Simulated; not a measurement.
Reactions of `C[Si](F)(S)Br`.

Program: an electronic-structure code. Geometries: PBE0-D4/def2-TZVP. ΔE: electronic, gas phase. CCSD(T)/CBS adds triple-zeta CCSD(T) − MP2 to the extrapolated MP2 energy (def2 sets, frozen cores). This one scheme is used for every species, atoms too. For atomizations the MP2-based limit and the directly extrapolated one differ by several kJ/mol either way, and by 10 to 25 for some Ge, Se and Sn compounds, so smaller differences from it don't rank the levels. Functionals use def2-TZVPP. No spin–orbit coupling; open shells (•) take unrestricted orbitals. Spin–orbit coupling would lower the free atoms: a little for C, F, S, Si; clearly for Br. Bonds to Br are less sure, by a few kJ/mol each and by 10 to 20 or more in all where they break to atoms, as the def2 sets lack core-valence functions. Scalar relativity is left out up to krypton. One conformer a species, not always the lowest.

| reaction | B2PLYP (kJ/mol) | ωB97X-V (kJ/mol) | CCSD(T)/CBS(def2) (kJ/mol) |
| --- | --- | --- | --- |
| `C[Si](F)(S)Br` + H₂S → `C[Si](F)(S)S` + HBr | 35 | 34 | 36 |
| `C[Si](F)(S)Br` → fluoromethane + `S[Si]Br` | 364 | 385 | 381 |
| `C[Si](F)(S)Br` → Br• + C• + F• + 4 H• + S• + Si• | 3199 | 3264 | 3266 |
| `C[Si](F)(S)Br` + H₂ → `C[SiH](F)S` + HBr | 75 | 78 | 83 |
| `C[Si](F)(S)Br` → `CBr` + `F[Si]S` | 298 | 321 | 318 |
| `C[Si](F)(S)Br` + CH₄ → `C[Si](C)(F)Br` + H₂S | 56 | 55 | 56 |
| `C[Si](F)(S)Br` → `F[Si]Br` + CH₃SH | 260 | 282 | 278 |
| `C[Si](F)(S)Br` + H₂O → `C[Si](O)(F)S` + HBr | -16 | -14 | -7 |
| `C[Si](F)(S)Br` → `[SH]`• + `C[Si](F)Br`• | 379 | 401 | 404 |
| `C[Si](F)(S)Br` → `FBr` + `C[Si]S` | 643 | 658 | 662 |

Largest T1 diagnostic: 0.015, for `F[Si]S`.

Wall times of runs on species here (2 to 11 atoms): PBE0-D4/def2-TZVPP single point (20 runs), 0.05 to 6 s each; PBE0-D4/def2-TZVP vibrational analysis (18 runs), 0.15 s to 2.6 min each. They ran on 2 to 4 threads of various AMD EPYC, Arm Neoverse and Intel Xeon processors (where recorded). Some hosts were shared with other jobs. The program was a development build.
